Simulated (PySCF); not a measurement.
**How methods differ on the fine-structure interval of Cm⁷⁷⁺**

Cm⁷⁷⁺ [Ar] 3d1 [3d3/2^1, M_J = 3/2] → Cm⁷⁷⁺ [Ar] 3d1 [3d5/2^1, M_J = 5/2], as a difference of total energies. Calculation: PySCF 2.14, in an even-tempered Gaussian basis (15 s from 31 bohr⁻², ratio 2.8; 13 p from 40 bohr⁻², ratio 2.8; 8 d from 40 bohr⁻², ratio 2.8; 3 f from 120 bohr⁻², ratio 3); the two-component X2C-1e Hamiltonian. Correlated levels: [Ne] frozen; the 72 highest virtual spinors dropped. "Screened" scales the spin-orbit matrix elements by Boettger's factors to mimic the two-electron term; Breit and QED terms are absent.

| method | fine-structure interval (cm⁻¹) |
| --- | --- |
| GHF (screened spin-orbit) | 2102600 |
| GMP2 (screened spin-orbit) | 2103900 |
| GHF (bare spin-orbit) | 2351500 |
